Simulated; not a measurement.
Total energies of Al(NHMe2)Et3 (C₈H₂₂AlN) from the program at PBE0-D4/def2-TZVP, gas phase (1 Eh = 27.2114 eV = 2625.5 kJ/mol). The reference geometry is relaxed at PBE-D4/def2-SVP.

Cartesian coordinates in Å:
```
Al -0.1509 -0.0392 -0.2291
N 0.3251 -0.0864 1.8204
C -0.2625 -1.2614 2.4945
C 0.0124 1.1801 2.5108
H 1.3505 -0.2008 1.8070
H 0.0496 -2.1818 1.9668
H -1.3663 -1.1909 2.4427
H 0.0422 -1.3240 3.5620
H 0.3183 1.1566 3.5794
H 0.5252 2.0147 1.9977
H -1.0786 1.3600 2.4564
C 0.6694 -1.7730 -0.8275
C 0.8541 -1.8438 -2.3552
H 0.0503 -2.6384 -0.4939
H 1.6617 -1.9233 -0.3369
H 1.3148 -2.7946 -2.7059
H -0.1153 -1.7467 -2.8910
H 1.5000 -1.0198 -2.7288
C 0.8785 1.5765 -0.8223
C 2.3784 1.5506 -0.4837
H 0.4152 2.5196 -0.4499
H 0.7592 1.6363 -1.9296
H 2.9500 2.4133 -0.8940
H 2.5659 1.5631 0.6159
H 2.8707 0.6315 -0.8702
C -2.1507 0.1002 -0.2347
C -2.7077 0.5053 -1.6143
H -2.5017 0.8380 0.5263
H -2.6053 -0.8705 0.0745
H -3.8176 0.5852 -1.6395
H -2.3085 1.4895 -1.9441
H -2.4262 -0.2258 -2.4042
```

| state | geometry | energy (Eh) |
| --- | --- | --- |
| charge 0 singlet | reference | -614.88682 |
| charge 1 doublet | reference | -614.59571 |
| free Al atom (doublet) | – | -242.24894 |
| free N atom (quartet) | – | -54.54382 |
| free C atom (triplet) | – | -37.80537 |
| free H atom (doublet) | – | -0.50104 |

Work out the vertical ionisation energy to the doublet.

E(charge 1 doublet) − E(charge 0 singlet) = -614.59571 − (-614.88682) = 0.29111 Eh = 7.92 eV. For comparison, −ε of the highest occupied level is 6.24 eV at this level, 1.68 eV less.

What is the binding energy per atom against free atoms?

Atoms: 1 × (-242.24894) + 1 × (-54.54382) + 8 × (-37.80537) + 22 × (-0.50104) = -610.25860 Eh. Binding: -610.25860 − (-614.88682) = 4.62822 Eh = 125.94 eV, or 3.94 eV for each of 32 atoms (no zero-point energy, no counterpoise term).

Of two timed runs behind this (PBE0-D4/def2-TZVP single point; inputs of 32 atoms), the shorter took 36 s of wall time and the longer 79 s, on 4 threads of Arm Neoverse V1. Launch command: `dft run in.yaml --threads 4 --pin off --events-out ev --progress --plain --max-ram 6963MiB`. The hosts were shared, and the program was a development build.
